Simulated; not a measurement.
No73+, configuration [Ar] 3d10 4s1.

Method: non-relativistic Kohn-Sham, PBE, spin-polarised, spherical densities, point nucleus; open shells are filled with parallel spins first (spin-orbit coupling, left out, can overturn this in heavy ions); relativity is left out, which matters for an element this heavy; computed with a radial shooting solver on a logarithmic mesh with Libxc functionals.

Energy parts (Ry):
part                        energy
total                  -55490.1386
kinetic                 55486.8014
electron-nucleus      -118117.7037
Hartree                  7777.2434
exchange-correlation     -636.4797

Orbitals (lengths in bohr, moments of r in powers of bohr; <r^-3> diverges for s and p1/2):
orbital,occ.,eigenvalue (Ry),<r^2>,<r^-3>
1s up,1,-9515.019,0.0002930,-
1s down,1,-9514.897,0.0002930,-
2s up,1,-1978.809,0.004438,-
2s down,1,-1978.728,0.004438,-
2p up,3,-1933.638,0.003247,39060
2p down,3,-1933.555,0.003247,39050
3s up,1,-758.2717,0.02507,-
3s down,1,-758.0919,0.02505,-
3p up,3,-736.9860,0.02264,9563
3p down,3,-736.8204,0.02263,9567
3d up,5,-698.4420,0.01682,1759
3d down,5,-698.3165,0.01681,1759
4s up,1,-397.1804,0.08764,-
4s down,0,-396.3921,0.08746,-

The highest occupied level is 4s up at -5403.9 eV. Spin moment in Bohr magnetons: 1. The electron density at the nucleus is 7.672e+05 e/bohr^3. Summed over all electrons, <r^2> = 0.4706 bohr^2, which gives a Langevin (diamagnetic) susceptibility term of -0.373 x 10^-6 cm^3/mol. Virial ratio -V/T = 2.00006. The spin density at the nucleus is 3541 e/bohr^3 (1s 6, 2s 2, 3s -4, 4s 3536). The density falls to 0.001 e/bohr^3 at r = 0.65 bohr. For comparison, the ionisation energy in NIST's Atomic Spectra Database is 6210 eV (theoretical). In exact Kohn-Sham theory the highest level is minus the ionisation energy, but local and semilocal functionals leave it too shallow, through self-interaction and a potential that decays too fast; potentials with the right tail come closer.

Timing: the calculation behind this needed 0.1 s of wall time on one thread (processor not recorded).
